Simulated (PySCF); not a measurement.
Species: C3H3IO.
Numbering: `[O:1]=[C:2]=[CH:3][CH2:4][I:5]` (hydrogens: H6 on C3; H7, H8 on C4)

Geometry (PBE0-D3(BJ)/def2-SVP, Å), atoms numbered from 1 in this order:
```xyz
8
C3H3IO angstrom
O      2.595    0.515    0.560
C      1.598    0.083    0.158
C      0.464   -0.433   -0.288
C     -0.860   -0.040    0.225
I     -1.923    1.424   -1.045
H      0.559   -1.127   -1.128
H     -0.822    0.443    1.208
H     -1.556   -0.885    0.257
```

Computed with PySCF, PBE0-D3(BJ)/def2-SVP geometry optimisation, gas phase, def2 core potentials past Kr.

Masses are those of the commonest isotopes; rigid-rotor values at the optimised geometry. The values belong to one conformer with, in the numbering `[O:1]=[C:2]=[CH:3][CH2:4][I:5]`, C2–C3–C4–I5 99°.

Task: Give the principal moments of inertia and the rotational constants in MHz.

Result: Ia = 47.02, Ib = 536.23, Ic = 563.31 u·Å²; 505379 MHz·u·Å²/I gives A = 10747, B = 942.5, C = 897.2 MHz.

Task: What kind of rotor is it?

Result: A near-prolate asymmetric top: κ = (2 × 942.5 − 10747 − 897.2)/(10747 − 897.2) = -0.99.

Task: What does the inertial defect say?

Result: Not planar: Δ = Ic − Ia − Ib = -19.95 u·Å². For a rigid frame Δ = −2 Σ m c², so Σ m c² = 9.97 u·Å² lies off the ab plane: 4.55 from hydrogen and 5.42 from heavier atoms. The atom farthest from that plane is 1.50 Å away.

Task: Give the other two planar moments, Paa and Pbb, and the rms extents of the mass along the axes.

Result: Paa = Σ m a² = (Ib + Ic − Ia)/2 = 526.26 and Pbb = Σ m b² = (Ia + Ic − Ib)/2 = 37.05 u·Å². With the mass M = 181.92 u, the rms extents √(P/M) along a, b and c are 1.70, 0.45, 0.23 Å.

Task: List the rotational levels J(Ka,Kc) to J = 4 (MHz).

Result: Above 0(0,0):
J = 1: 1(0,1) 1840, 1(1,1) 11644, 1(1,0) 11690
J = 2: 2(0,2) 5519, 2(1,2) 15278, 2(1,1) 15414, 2(2,1) 44828, 2(2,0) 44828
J = 3: 3(0,3) 11037, 3(1,3) 20729, 3(1,2) 21001, 3(2,2) 50347, 3(2,1) 50348, 3(3,1) 99484, 3(3,0) 99484
J = 4: 4(0,4) 18394, 4(1,4) 27997, 4(1,3) 28450, 4(2,3) 57705, 4(2,2) 57708, 4(3,2) 106843, 4(3,1) 106843, 4(4,1) 175633, 4(4,0) 175633
The levels of one J sum to (2J + 1)J(J + 1)(A + B + C)/3.

Task: Which types of transition are allowed, and where do some lines up to J = 3 fall?

Result: The dipole components are |μa| = 1.08 D, |μb| = 1.56 D, |μc| = 0.11 D. The squared components, which scale the intensities, stand as 0.48 : 1.00 : 0.00 (a : b : c). Some of the stronger lines:

| type | branch | J(Ka,Kc) | MHz | lower level (cm⁻¹) |
| --- | --- | --- | --- | --- |
| a | R | 2(0,2) ← 1(0,1) | 3679 | 0.061 |
| a | R | 2(1,1) ← 1(1,0) | 3725 | 0.390 |
| a | R | 3(1,3) ← 2(1,2) | 5451 | 0.510 |
| a | R | 3(0,3) ← 2(0,2) | 5518 | 0.184 |
| a | R | 3(2,1) ← 2(2,0) | 5519 | 1.495 |
| a | R | 3(1,2) ← 2(1,1) | 5587 | 0.514 |
| b | Q | 1(1,0) ← 1(0,1) | 9850 | 0.061 |
| b | Q | 2(1,1) ← 2(0,2) | 9895 | 0.184 |
| b | Q | 3(1,2) ← 3(0,3) | 9964 | 0.368 |
| b | Q | 2(2,0) ← 2(1,1) | 29414 | 0.514 |
| b | Q | 2(2,1) ← 2(1,2) | 29550 | 0.510 |
| b | Q | 3(2,2) ← 3(1,3) | 29618 | 0.691 |
| b | R | 2(2,1) ← 1(1,0) | 33139 | 0.390 |
| b | R | 3(2,2) ← 2(1,1) | 34933 | 0.514 |
| b | R | 3(2,1) ← 2(1,2) | 35070 | 0.510 |
| b | Q | 3(3,0) ← 3(2,1) | 49136 | 1.679 |
| b | R | 3(3,1) ← 2(2,0) | 54655 | 1.495 |
| b | R | 3(3,0) ← 2(2,1) | 54656 | 1.495 |

Task: Estimate the classical rotational partition function at 25 K, 100 K and 500 K.

Result: Point group C1, symmetry number σ = 1; q = (√π/σ)·√((kT/h)³/(ABC)), k/h = 20836.6 MHz/K: 6990 at 25 K, 55900 at 100 K, 625000 at 500 K.

PBE0-D3(BJ)/def2-SVP frequencies: not computed here. Constants of a rigid frame at the computed geometry: no zero-point averaging, no centrifugal distortion. Quadrupole hyperfine structure (127I) is left out.

The run took 33 s wall on one thread, Intel Xeon Platinum 8488C (x86_64), on a shared host, and the process peaked at 0.41 GiB of memory. This is the geometry optimisation.
